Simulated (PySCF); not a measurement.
Species: C₆H₉FO₂Si.
Numbering: `[CH3:1][CH2:2][Si@H:3]([F:4])[C:5]1=[CH:6][CH2:7][O:8][C:9]1=[O:10]`

Geometry (GFN2-xTB, Å), atoms numbered from 1 in this order:
```xyz
19
C6H9FO2Si angstrom
C     -3.3138   -0.3038   -0.1298
C     -1.9051   -0.3416    0.4615
Si    -0.6112    0.5051   -0.6351
F     -0.5510   -0.2728   -2.0594
C      1.1109    0.2758    0.0684
C      2.1999   -0.3117   -0.4297
C      3.3142   -0.2259    0.5607
O      2.7653    0.4651    1.6623
C      1.4697    0.7756    1.4131
O      0.7715    1.3613    2.1933
H     -4.0151   -0.8273    0.5172
H     -3.6563    0.7212   -0.2452
H     -3.3302   -0.7784   -1.1079
H     -1.6211   -1.3848    0.6250
H     -1.9112    0.1324    1.4436
H     -0.8776    1.8895   -0.9958
H      2.3145   -0.7880   -1.3848
H      3.6598   -1.2133    0.8889
H      4.1770    0.3307    0.1768
```

Definitions: NICS(0) = −σiso at the ring centroid; NICS(1) = −σiso and NICS(1)zz = −σzz at ±1 Å along the ring normal z. Level: GIAO PBE0/pcSseg-1 (PySCF, non-relativistic, gas phase) on the GFN2-xTB geometry, one conformer.

Ring bond lengths (Å), with Mayer bond orders in brackets: C5–C6 1.334 (1.77), C6–C7 1.493 (1.04), C7–O8 1.411 (0.92), O8–C9 1.355 (1.06), C9–C5 1.479 (1.00).

What do the NICS probes read (ppm)?

```csv
ring,type,NICS(0),"NICS(1), two faces","NICS(1)zz, two faces",rms pucker (Å),"centre to ring atoms, mean (Å)"
C5–C6–C7–O8–C9,"5-membered ring with O; formal bonds 1 double, 4 single",-4.0,-4.7 / -4.7,-8.4 / -8.0,0.00,1.20
```

What can be read from them?

- C5–C6–C7–O8–C9: mean NICS(1)zz -8.2 ppm, shielded. C7 has four or more neighbours; no verdict on aromaticity is drawn.

At the first NICS(1) probe listed for ring C5–C6–C7–O8–C9, 1 Å off the ring, how large is the induced field along the normal in 1 T applied along it?

NICSzz × B0 = -8.4 ppm × 1 T = -8 μT, against the applied field.

Timing: the PBE0/pcSseg-1 NMR shielding run behind this (19 atoms in its input) needed 1.7 min on one thread of Arm Neoverse N1, with a peak memory of 1.1 GiB. The host was shared with other jobs, which can slow a run.
